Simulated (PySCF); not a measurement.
**Rn⁺ (radon, charge +1): UHF calculation**

Configuration: [Xe] 4f14 5d10 6s1 6p5 7s1, high-spin 4P determinant (an excited configuration). Computed with PySCF 2.14 in aug-cc-pVQZ-PP with ECP60MDF (7s7p5d3f2g, 92 functions), with a scalar-relativistic core potential.

```
Total energy                                                  : -286.181906 hartree
One-electron energy                                           : -485.1067 hartree
Hartree (Coulomb) energy                                      : 217.9080 hartree
Exchange energy                                               : -18.9832 hartree
⟨S²⟩                                                          : 3.7613
⟨L²⟩                                                          : 2.537
Sum of ⟨r⟩                                                    : 35.57 bohr
Sum of ⟨r²⟩                                                   : 76.33 bohr²
Traceless quadrupole moment −½Σ⟨3z² − r²⟩ along its main axis : -2.95 e·bohr²
```

```csv
shell,electrons,mean orbital energy (hartree),spread (hartree),"rms radius, mean of both spins (bohr)"
5s α,1,-8.91331,0,0.830
5s β,1,-8.87394,0,0.830
5p α,3,-6.11942,0.02461,0.931
5p β,3,-6.09516,0.00573,0.931
5d α,5,-2.66509,0.02972,1.14
5d β,5,-2.63456,0.01381,1.14
6s α,1,-1.64211,0,1.94
6p α,3,-0.92893,0.05439,2.41
6p β,2,-0.78032,0,2.41
7s α,1,-0.33831,0,4.88
```

Energies and moments cover only the electrons outside the core potential. Spin-orbit coupling, absent here, splits the open shell strongly. The outer electron is Rydberg-like, and this basis confines it to a smaller radius and binds it less than a complete one would.
